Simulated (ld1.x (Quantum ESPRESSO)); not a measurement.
**Logarithmic derivatives: Cm, ultrasoft**

Cm, ultrasoft, made with ld1.x (Quantum ESPRESSO) 7.5 (Wu–Cohen, scalar-relativistic). Core [Xe] 4f14 5d10, reference 5f7 6s2 6p6 6d1 7s2 7p0. Waves: 6s (bound): rcut 1.95, rcutus 2.25 bohr; 7s (bound): rcut 1.95, rcutus 2.25 bohr; 6p (bound): rcut 2.40, rcutus 2.95 bohr; 7p (bound, empty): rcut 2.40, rcutus 2.95 bohr; 6d (bound): rcut 3.65, rcutus 4.15 bohr; 6d channel at 0.7 Ry: rcut 3.65, rcutus 4.15 bohr; 5f (bound): rcut 1.00, rcutus 1.15 bohr; 5f channel at 0.8 Ry: rcut 1.00, rcutus 1.15 bohr. Local part: all-electron potential smoothed inside 1.35 bohr (lloc = -1). Core correction: none. Augmentation charge: PSQ, radius 1.05 bohr.

The phase is arctan(r·u′/u) with u = r·R(r), unwrapped; energies in Ry, scanned from -6 to 5 Ry. A pole is an energy at which the radial function vanishes at the test radius. The pseudo phase is shifted by a multiple of π to meet the all-electron one at the reference energy, and phase errors are pseudo minus all-electron; the curves can meet again beyond the range given. Levels narrower than the energy grid can be missing from the lists of poles.

```csv
channel,radius (bohr),reference energy (Ry),"poles, all-electron","poles, pseudo",unbroken range about the reference energy with phases within 0.05 rad,phase error 1 Ry above the reference energy (rad)
s,4.50,-0.34,"-4.13, 0.06, 2.88","-4.13, 0.06, 2.91",below 4.5,+0.001
p,4.50,-0.08,"-1.91, 0.82, 4.00","-1.91, 1.29",below 0.2,+0.086
d,4.50,-0.15,"0.01, 2.12","0.12, 0.17, 0.98",-0.2 to 0.0,-4.014
f,4.50,-0.50,"-0.48, 1.53, 4.16","-0.48, 1.53, 4.16",not even at the reference energy,+0.000
```

Note: ghost state, extra bound levels that the all-electron valence spectrum of the same l lacks: s at -106.5 eV (p, d not tested). A true bound ghost makes a file unfit for plane-wave use. Its overlap operator is not positive definite in a basis up to 400 Ry (lowest eigenvalue p -0.53, d -2.37), so the file is unfit for use: the generalised eigenproblem breaks down once the basis is large enough, and its test numbers describe a broken file.

Phases in the d channel:

| E (Ry) | all-electron | pseudo |
| --- | --- | --- |
| -6.00 | 1.480 | 1.480 |
| -5.48 | 1.475 | 1.476 |
| -4.96 | 1.470 | 1.471 |
| -4.44 | 1.464 | 1.465 |
| -3.92 | 1.457 | 1.459 |
| -3.40 | 1.449 | 1.451 |
| -2.88 | 1.438 | 1.440 |
| -2.36 | 1.423 | 1.427 |
| -1.84 | 1.403 | 1.409 |
| -1.32 | 1.369 | 1.381 |
| -0.80 | 1.298 | 1.323 |
| -0.28 | 0.677 | 0.778 |
| 0.24 | -1.761 | -7.818 |
| 0.76 | -2.464 | -5.671 |
| 1.28 | -4.418 | -8.232 |
| 1.80 | -4.651 | -9.338 |
| 2.32 | -4.744 | -10.553 |
| 2.84 | -4.832 | -10.793 |
| 3.36 | -5.052 | -10.883 |
| 3.88 | -7.190 | -10.932 |
| 4.40 | -7.697 | -10.965 |
| 4.92 | -7.791 | -10.990 |

The calculation behind this took 5.4 s (wall time) on one thread (processor not recorded).
